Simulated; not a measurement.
`[NH2][Al]([F])[Br]` + `[TeH][SiH]1CO1` → `[NH2][Al]([F])[TeH]` + `Br[SiH]1CO1`  (redistribution)

Program: an electronic-structure code. Geometries: PBE0-D4/def2-TZVP. ΔE: electronic, gas phase. CCSD(T)/CBS adds triple-zeta CCSD(T) − MP2 to the extrapolated MP2 energy (def2 sets, frozen cores). Functionals use def2-TZVPP. def2 core potentials past Kr. For Br, Te outer-core shells are correlated without core-valence functions, which leaves a few kJ/mol of doubt a bond. Scalar relativity is left out up to krypton. Each species was taken in one conformer, which may not be the lowest.

`[NH2][Al]([F])[Br]`:

Z-matrix (Å, degrees):
```
N
Al 1 1.746
H 1 1.007 2 124.6
H 1 1.006 2 124.3 3 180.0
F 2 1.642 1 119.7 3 0.0
Br 2 2.237 1 121.2 3 180.0
```

`[TeH][SiH]1CO1`:

Cartesian coordinates in Å:
```
Te 0.959 1.987 1.380
Si 0.566 0.372 -0.439
C -0.479 -1.093 -0.322
O -0.968 0.124 -1.012
H -0.310 1.359 2.241
H 1.646 0.513 -1.441
H -1.040 -1.317 0.583
H -0.375 -1.945 -0.990
```

`[NH2][Al]([F])[TeH]`:

Cartesian coordinates in Å:
```
N -0.731 -0.709 1.178
Al 0.054 -0.173 -0.297
F 0.184 -1.234 -1.552
Te 0.981 2.154 -0.559
H -1.116 -1.630 1.309
H -0.858 -0.150 2.004
H 1.486 1.742 -2.083
```

`Br[SiH]1CO1`:

Z-matrix (Å, degrees):
```
Si
C 1 1.796
O 1 1.645 2 51.1
Br 1 2.193 2 122.0 3 101.9
H 1 1.472 2 125.6 3 -99.4
H 2 1.088 1 120.9 3 -99.3
H 2 1.088 1 123.0 3 98.5
```

(1) Is it downhill or uphill in electronic energy at CCSD(T)/CBS, and by how much? (An estimate is asked.)

(2) What do these levels give: r2SCAN-D4, ωB97M-V, B2PLYP, PBE, r2SCAN, PBE0, HF/def2-TZVPP, MP2/def2-TZVPP, HF/def2-QZVPP, SCS-MP2/def2-QZVPP, HF/CBS(def2), MP2/CBS(def2)? (An estimate is asked.)

Largest T1 diagnostic among the species: 0.013.

Results:

(1) Computed: Uphill: ΔE = +0.16 eV.

(2) Computed: r2SCAN-D4 0.17, ωB97M-V 0.15, B2PLYP 0.16, PBE 0.15, r2SCAN 0.17, PBE0 0.15, HF/def2-TZVPP 0.16, MP2/def2-TZVPP 0.16, HF/def2-QZVPP 0.17, SCS-MP2/def2-QZVPP 0.16, HF/CBS(def2) 0.17, MP2/CBS(def2) 0.16 eV.

Wall times of runs on species here (6 to 8 atoms): PBE0-D4/def2-TZVPP single point (4 runs), 2.7 to 3.6 s each on 2 to 4 threads; B97M-V/def2-TZVPP single point (3 runs), 7 to 12 s each on 2 threads; PBE0-D4/def2-TZVP relaxation (4 runs), 19 to 30 s each on 2 to 4 threads; PBE0-D4/def2-TZVP vibrational analysis (3 runs), 84 s to 2.2 min each on 2 threads. They ran on AMD EPYC 7B13 or Arm Neoverse V1 (where recorded). Some hosts were shared, so the times are rough. The program was a development build.
